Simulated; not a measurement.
Reactions of F2H3InOSi (`[F][In]([F])[O][SiH3]`).

Computed with an electronic-structure code on PBE0-D4/def2-TZVP structures; ΔE is electronic, products minus reactants. CCSD(T)/CBS adds triple-zeta CCSD(T) − MP2 to the extrapolated MP2 energy (def2 sets, frozen cores). This one scheme is used for every species, atoms too. Functionals use def2-TZVPP. Open shells (•) are unrestricted, without spin–orbit coupling. Spin–orbit coupling would lower the free atoms: a little for F, O, Si; strongly for In. def2 core potentials past Kr. Bonds to Br, Cd, In, Sn are less sure, by a few kJ/mol each and by 10 to 20 or more in all where they break to atoms, as the def2 sets lack core-valence functions. Scalar relativity is left out up to krypton. One conformer a species, not always the lowest.

```tsv
reaction	ωB97X-V (kcal/mol)
`[F][In]([F])[O][SiH3]` + HBr → `[F][In]([F])[Br]` + silanol	-22.5
`[F][In]([F])[O][SiH3]` + HCl → `[F][In]([Cl])[O][SiH3]` + H–F	-14.4
`[F][In]([F])[O][SiH3]` + H₂S → `[F][In]([SH])[O][SiH3]` + H–F	-10.7
`[F][In]([F])[O][SiH3]` + H–F → `[F][In]([F])[F]` + silanol	-3.0
`[F][In]([F])[O][SiH3]` + `O[Si](O)(F)O[SiH3]` → `O[Si](F)(O[SiH3])O[SiH3]` + `[OH][In]([F])[F]`	-1.9
`[F][In]([F])[O][SiH3]` + `C=C(S)Cl` → `C=C(Cl)S[SiH3]` + `[OH][In]([F])[F]`	9.8
`[F][In]([F])[O][SiH3]` → 2 F• + 3 H• + In• + O• + Si•	616.5
`[F][In]([F])[O][SiH3]` + `[OH][Cd][Br]` → `[SiH3][O][Cd][Br]` + `[OH][In]([F])[F]`	-2.8
`[F][In]([F])[O][SiH3]` → `[OH][In]([F])[F]` + `[SiH2]`	81.4
`[F][In]([F])[O][SiH3]` + `N=[CH][SnH3]` → `[SiH3]/N=[CH]\[SnH3]` + `[OH][In]([F])[F]`	15.2
```

**Question.** Give the CCSD(T)/CBS values in the same order. (Estimate.)

**Answer.** The calculation gave: -21.8, -16.2, -13.3, 0.2, -1.5, 10.0, 619.3, -2.0, 79.6, 15.2 kcal/mol.

Largest T1 diagnostic: 0.018, for `[F][In]([F])[F]`.

Wall times of runs on species here (2 to 14 atoms): PBE0-D4/def2-TZVPP single point (20 runs), 0.15 to 6.5 s each on 2 to 4 threads, plus one NVIDIA H100 GPU for one of the runs; PBE0-D4/def2-TZVP vibrational analysis (17 runs), 0.9 s to 4.4 min each on 2 to 4 threads. They ran on various AMD EPYC and Arm Neoverse processors (where recorded). Some hosts and some GPUs were shared, and the program was a development build.
